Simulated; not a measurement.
Ionisation ladder of francium, from Fr66+ to Fr86+. Each ion is in the ground configuration listed by NIST, and IE = E(next ion) - E(this ion), with E = 0 for the bare nucleus. Calculated with a radial shooting solver on a logarithmic mesh with Libxc functionals: scalar-relativistic Kohn-Sham, exchange-only LDA, spin-polarised, spherical densities, point nucleus; open shells are filled with parallel spins first (spin-orbit coupling, left out, can overturn this in heavy ions).

species,configuration,E (hartree),"IE, Delta-SCF (eV)",<r> HOMO (bohr),"IE, NIST (eV)",kind,error (eV)
Fr66+,[Ar] 3d3,-19537.8622,7594.0,0.137,7670,theory,-76.0
Fr67+,[Ar] 3d2,-19258.7863,7761.1,0.136,7850,theory,-88.9
Fr68+,[Ar] 3d1,-18973.5720,7928.6,0.136,8020,theory,-91.4
Fr69+,[Ar],-18682.2016,8707.6,0.152,8500,theory,+207.6
Fr70+,[Ne] 3s2 3p5,-18362.2047,8855.6,0.151,8640,theory,+215.6
Fr71+,[Ne] 3s2 3p4,-18036.7691,9001.2,0.150,8800,theory,+201.2
Fr72+,[Ne] 3s2 3p3,-17705.9817,9191.7,0.150,8950,theory,+241.7
Fr73+,[Ne] 3s2 3p2,-17368.1923,9342.7,0.149,9890,theory,-547.3
Fr74+,[Ne] 3s2 3p1,-17024.8533,9491.4,0.148,10070,theory,-578.6
Fr75+,[Ne] 3s2,-16676.0522,10451.8,0.148,10420,theory,+31.8
Fr76+,[Ne] 3s1,-16291.9538,10617.6,0.148,10590,theory,+27.6
Fr77+,[Ne],-15901.7626,23141,0.0562,22330,theory,+811.3
Fr78+,[He] 2s2 2p5,-15051.3337,23542,0.0559,22730,theory,+812.0
Fr79+,[He] 2s2 2p4,-14186.1794,23935,0.0556,23170,theory,+764.7
Fr80+,[He] 2s2 2p3,-13306.5967,24467,0.0552,23570,theory,+897.4
Fr81+,[He] 2s2 2p2,-12407.4349,24879,0.0549,27060,theory,-2181.4
Fr82+,[He] 2s2 2p1,-11493.1645,25281,0.0547,27590,theory,-2308.6
Fr83+,[He] 2s2,-10564.0885,28336,0.0600,28260,theory,+76.4
Fr84+,[He] 2s1,-9522.7441,28755,0.0598,28683.4,theory,+71.3
Fr85+,[He],-8466.0267,114299,0.0147,113821.9,theory,+477.4
Fr86+,1s1,-4265.6065,116073,0.0146,115858,theory,+215.6

Reference values: NIST Atomic Spectra Database (exp. = measured, semi-emp. = semi-empirical, theory = theoretical value adopted there). Errors are taken from the NIST values before rounding. The ionisation energy per charge of the ion left behind rises most, in proportion, at Fr85+ ([He]), from 338.29 to 1329.1 eV. Open shells are spherical and high-spin; term and fine-structure splittings are not resolved. Spin-orbit splitting is averaged out at the scalar-relativistic level. Nuclear size, the Breit interaction and QED, all absent here, shift the 1s and 2s values of heavy ions.

Cost: 21 timed runs behind this needed 0.03 to 0.15 s of wall time each (median 0.1 s), on one thread (processor not recorded).
